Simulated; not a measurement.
A search over several starts for the lowest SCF solution of C₂H₆BrIn⁺, that is InMe2Br with one electron fewer at the given spin, in a small basis.

```yaml
crystal:
  periodic: [false, false, false]
  atoms:
    - {symbol: In, position_ang: [-0.230388, -0.393146, -0.002170]}
    - {symbol: C, position_ang: [1.898185, -0.731418, -0.001545]}
    - {symbol: H, position_ang: [2.336460, -0.341305, 0.929559]}
    - {symbol: H, position_ang: [2.364557, -0.213284, -0.852842]}
    - {symbol: H, position_ang: [2.091784, -1.809988, -0.073431]}
    - {symbol: C, position_ang: [-1.565804, 1.298609, 0.004934]}
    - {symbol: H, position_ang: [-2.601432, 0.939771, 0.073104]}
    - {symbol: H, position_ang: [-1.438327, 1.876293, -0.923120]}
    - {symbol: H, position_ang: [-1.343177, 1.954322, 0.859967]}
    - {symbol: Br, position_ang: [-1.511858, -2.579853, -0.014465]}
basis:
  gaussian: {orbitals: def2-SVP}
total_charge: 1
magnetization: {spin_polarized: true, initial_magnetization: 1}
hamiltonian: {xc: pbe0, dispersion: d4}
output: {orbitals: {seedname: orbitals}}
```

```sh
$ dft run in.yaml --threads 4 --pin off --events-out ev --progress --plain --max-ram 3916MiB
```

It prints (some lines left out):

```
Functional definition: PBE0
1248 factors; integrals over basis functions are off by at most 1.3e-3 eV
mean field evaluation 1: about -77347.2435 eV, gradient 5.4e1 eV
mean field evaluation 2: about -77328.7782 eV, gradient 7.1e1 eV
mean field evaluation 4: about -77362.0473 eV, gradient 1.4e1 eV
mean field evaluation 8: about -77363.4042 eV, gradient 1.3e0 eV
mean field evaluation 16: about -77363.4177 eV, gradient 4.9e-3 eV
mean field evaluation 32: about -77363.2577 eV, gradient 1.6e0 eV
mean field -77363.41765664 eV, -2843.0531600736 hartree, gradient 2.6e-5 eV, S^2 0.759899; 4 other end points of the search recorded, 0 dependent functions left out
reference -77363.41768905 eV, -2843.0531612647 hartree; 37, 36 occupied and 79, 80 virtual orbitals, 1248 factors
Total energy: -77363.56241478 eV, -2843.0584798373 hartree
```

Run time 4.6 s (4 threads of Arm Neoverse V2 on a shared host).

In the def2 sets In takes a core potential; there is no spin–orbit coupling.
